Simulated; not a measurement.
Program: an electronic-structure code.

input.yaml

```yaml
crystal:
  periodic: [false, false, false]
  atoms:
    - { symbol: H, position_ang: [0.550201, 0.190521, 1.708417] }
    - { symbol: C, position_ang: [0.828945, -0.871276, 1.596242] }
    - { symbol: C, position_ang: [0.44748, -1.344489, 0.269448] }
    - { symbol: "N", position_ang: [0.135965, -1.715277, -0.799622] }
    - { symbol: Si, position_ang: [-0.849709, 1.480139, -1.450479] }
    - { symbol: H, position_ang: [1.917844, -0.966032, 1.742075] }
    - { symbol: H, position_ang: [0.316103, -1.456032, 2.377559] }
    - { symbol: H, position_ang: [-1.14713, 2.954058, -1.52395] }
    - { symbol: H, position_ang: [-0.085293, 1.030888, -2.657865] }
    - { symbol: H, position_ang: [-2.114405, 0.6975, -1.261625] }
magnetization:
  spin_polarized: true
  initial_magnetization: 1
basis:
  gaussian: { orbitals: "6-31G*" }
hamiltonian:
  xc: pbe
  dispersion: d4
neb:
  order_check: false
  images: 9
  f_tol: 0.2
  max_iterations: 8
  final_atoms:
    - { symbol: H, position_ang: [0.550201, 0.190521, 1.708417] }
    - { symbol: C, position_ang: [0.828945, -0.871276, 1.596242] }
    - { symbol: C, position_ang: [0.44748, -1.344489, 0.269448] }
    - { symbol: "N", position_ang: [0.135965, -1.715277, -0.799622] }
    - { symbol: Si, position_ang: [-0.849709, 1.480139, -1.450479] }
    - { symbol: H, position_ang: [1.917844, -0.966032, 1.742075] }
    - { symbol: H, position_ang: [0.316103, -1.456032, 2.377559] }
    - { symbol: H, position_ang: [-1.14713, 2.954058, -1.52395] }
    - { symbol: H, position_ang: [-0.085293, 1.030888, -2.657865] }
    - { symbol: H, position_ang: [-2.114405, 0.6975, -1.261625] }
  initial_path: idpp
```

Launched with:

```bash
$ dft run input.yaml --threads 2 --pin off --max-ram 3072MiB --backend cpu --events-out ev --progress --plain --runs-dir out
```

Q: What happens when this is run?

A: The program refused the input.

```
Error: invalid value for `neb.final_atoms`: is identical to crystal.atoms — the two endpoints must differ for a path to exist
```

Cost: a run of the PBE-D4/6-31G* path search behind this (10 atoms in its input) lasted 0.01 s of wall time on 2 threads of Arm Neoverse V1. The host was shared with other jobs. The program was a development build.
